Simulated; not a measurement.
The plutonium ion Pu+, 93 electrons, occupied as [Rn] 5f6 7s1. Calculated with a radial shooting solver on a logarithmic mesh with Libxc functionals: scalar-relativistic Kohn-Sham, PBEsol, spin-polarised, spherical densities, finite nucleus; open shells are filled with parallel spins first (spin-orbit coupling, left out, can overturn this in heavy ions); Fermi nuclear charge, rms radius 5.8948 fm.

Radial electron density D(r) = 4 pi r^2 rho(r):

r (bohr),D(r) (e/bohr),spin D(r)
0.001382,36.79,0.000808
0.001903,53.11,0.00113
0.002621,73.77,0.00149
0.00358,96.68,0.00181
0.004931,119.1,0.00192
0.00679,134.0,0.00158
0.009351,135.6,0.000677
0.01277,125.8,-0.000482
0.01759,120.1,-0.000994
0.02423,139.1,-0.00000418
0.03336,175.4,0.000748
0.04558,183.0,-0.00184
0.06277,153.4,0.00419
0.08644,156.6,0.0787
0.119,179.1,0.340
0.1626,133.4,0.838
0.224,115.3,1.20
0.3084,126.7,0.649
0.4247,69.59,-0.00264
0.5803,43.21,1.36
0.7991,34.44,4.17
1.1,18.69,4.97
1.515,10.92,3.14
2.07,5.055,1.36
2.851,1.506,0.696
3.926,0.4551,0.385
5.407,0.1088,0.107
7.387,0.01143,0.0114
10.17,0.0002839,0.000284

D(r) has 4 maxima, at r = 0.00823, 0.0411, 0.115, 0.282 bohr, and minima at 0.0166, 0.0725, 0.202 bohr, inside which lie 1.83, 10.82, 30.12 electrons.

Time and hardware: the run behind this took 0.28 s (wall time) on one thread (processor not recorded).
